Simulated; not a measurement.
Reactions of AlBFH$_{5}$Si, SMILES `F[B]([AlH2])[SiH3]`.

Program: an electronic-structure code. Geometries: PBE0-D4/def2-TZVP. ΔE: electronic, gas phase. CCSD(T)/CBS is the MP2 limit (def2-TZVPP, def2-QZVPP) plus CCSD(T) − MP2 in def2-TZVPP, frozen cores. This one scheme is used for every species. Functionals use def2-TZVPP. def2 core potentials past Kr. For As, Cd, Ge, Sc outer-core shells are correlated without core-valence functions, which leaves a few kJ/mol of doubt a bond. Scalar relativity is left out up to krypton. Each species was taken in one conformer, which may not be the lowest.

| reaction | CCSD(T)/CBS(def2) (eV) |
| --- | --- |
| `F[B]([AlH2])[SiH3]` + `CCBS` → `CCBS[SiH3]` + `F[BH][AlH2]` | ? |
| `F[B]([AlH2])[SiH3]` + `[OH][Cd][F]` → `[F][Cd][O][SiH3]` + `F[BH][AlH2]` | -1.32 |
| `F[B]([AlH2])[SiH3]` + `F[SiH2]P` → `[AlH2][SiH2]P` + `FB(F)[SiH3]` | -0.86 |
| `F[B]([AlH2])[SiH3]` + `[AlH2][SH]` → `[AlH2][S][AlH2]` + `FB[SiH3]` | -1.72 |
| `F[B]([AlH2])[SiH3]` + H–F → `FB(F)[SiH3]` + `[AlH3]` | -2.06 |
| `F[B]([AlH2])[SiH3]` + H₂ → `FB[SiH3]` + `[AlH3]` | ? |
| `F[B]([AlH2])[SiH3]` + `COC=O` → `C[B](F)[AlH2]` + `O=CO[SiH3]` | ? |
| `F[B]([AlH2])[SiH3]` + `CO[SiH2]S` → `CO[SiH2]S[SiH3]` + `F[BH][AlH2]` | -0.97 |
| `F[B]([AlH2])[SiH3]` + `[GeH3][S]S[AsH2]` → `F[B]([SiH3])[AlH][AsH2]` + `S[S][GeH3]` | -0.49 |
| `F[B]([AlH2])[SiH3]` + `[OH][Sc]([OH])[OH]` → `[OH][Sc]([OH])[O][SiH3]` + `F[BH][AlH2]` | -1.45 |

(1) Fill in the missing values. (Best estimate.)

Largest T1 diagnostic: 0.017, for `[OH][Cd][F]`.

## Answers

(1) The calculation gave: `F[B]([AlH2])[SiH3]` + `CCBS` → `CCBS[SiH3]` + `F[BH][AlH2]`: -0.78 eV; `F[B]([AlH2])[SiH3]` + H₂ → `FB[SiH3]` + `[AlH3]`: -0.58 eV; `F[B]([AlH2])[SiH3]` + `COC=O` → `C[B](F)[AlH2]` + `O=CO[SiH3]`: -2.08 eV.

Wall times of runs on species here (2 to 14 atoms): PBE0-D4/def2-TZVPP single point (25 runs), 0.05 to 11 s each on 2 to 4 threads; PBE0-D4/def2-TZVP vibrational analysis (25 runs), 0.15 s to 5.1 min each on 2 to 4 threads, plus one NVIDIA H100 GPU for one of the runs. They ran on various AMD EPYC, Arm Neoverse and Intel Xeon processors (where recorded). Some hosts and some GPUs were shared, and the program was a development build.
